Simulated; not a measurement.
Saddle point of C₂H₁₀BN, singlet (C₂H₈BN ([CH3][B]([CH3])[NH2]) + H₂ → C₂H₇B ([CH3][BH][CH3]) + NH₃ (still joined by a long B–N bond); bonds formed: B1–H6, N2–H5; bonds broken: H5–H6; bonds weakened to dative contacts: B1–N2), PBE0-D4/def2-TZVP structure:

```tsv
atom	x (Å)	y (Å)	z (Å)
B1	-0.1185	0.1510	0.0087
N2	1.1397	0.8087	0.7109
C3	-0.8412	-0.9437	0.9037
C4	0.0770	-0.0810	-1.5500
H5	-0.0264	1.4693	0.5067
H6	-0.9251	1.2878	0.1066
H7	1.3855	0.4862	1.6326
H8	1.9441	1.0110	0.1399
H9	-0.2398	-1.8611	0.9041
H10	-1.8291	-1.2094	0.5176
H11	-0.9700	-0.6414	1.9482
H12	0.7371	-0.9434	-1.7044
H13	0.5319	0.7706	-2.0668
H14	-0.8651	-0.3045	-2.0578
```

Energies are electronic, without zero-point energy. Barriers and step energies count from the start structure reached by relaxing down the imaginary mode; all methods use the PBE0-D4 structures, on which another method's saddle can fall below an end. Basis: def2-TZVPP, with def2-QZVPP for the basis limit; cores frozen in the correlated methods. B3LYP uses VWN-RPA correlation. Extrapolation: Hartree–Fock as exp(−7.88 √X), correlation as X^−2.97.

```csv
method,barrier (kcal/mol),step energy (kcal/mol)
SPW92,27.61,0.34
PBE-D4,?,6.07
BLYP-D4,43.28,10.32
r2SCAN-D4,39.40,6.88
B97M-V,42.14,7.69
PBE0-D4,?,4.97
B3LYP-D4,43.99,9.06
r2SCAN0-D4,40.37,5.82
BHLYP-D4,46.60,8.16
CAM-B3LYP-D4,43.44,7.91
wB97X-V,42.22,6.43
wB97M-V,42.48,6.99
B2PLYP,?,8.42
PBE-QIDH,40.33,4.54
RPA on PBE,43.74,6.28
HF,57.04,12.05
MP2,42.20,6.01
CCSD,45.07,6.34
CCSD(T),43.42,6.01
```

Q: Fill in the withheld barriers. (An estimate is asked for; the value comes from the calculation.)

A: The calculation gives: PBE0-D4 38.33; PBE-D4 36.59; B2PLYP 44.37 kcal/mol. Each is the energy of the saddle less that of the start structure, by the same method.

For comparison, the barrier by CCSD(T) at an estimated basis limit (MP2 extrapolated from triple and quadruple zeta, plus CCSD(T) − MP2 in triple zeta) is 43.44 kcal/mol.

No T1 diagnostic of these runs exceeds 0.011.

Labels in which every atom is bracketed show which atoms are joined, not bond orders.

For scale, one of the runs: CCSD(T)/def2-TZVPP, 264 basis functions, launched by `dft run in.yaml --threads 4 --pin off --events-out ev --progress --plain --max-ram 9574MiB`. The run took 2.8 min on 4 CPU threads of an Intel Xeon (shared host), with 6.8 GiB of host memory at its peak.
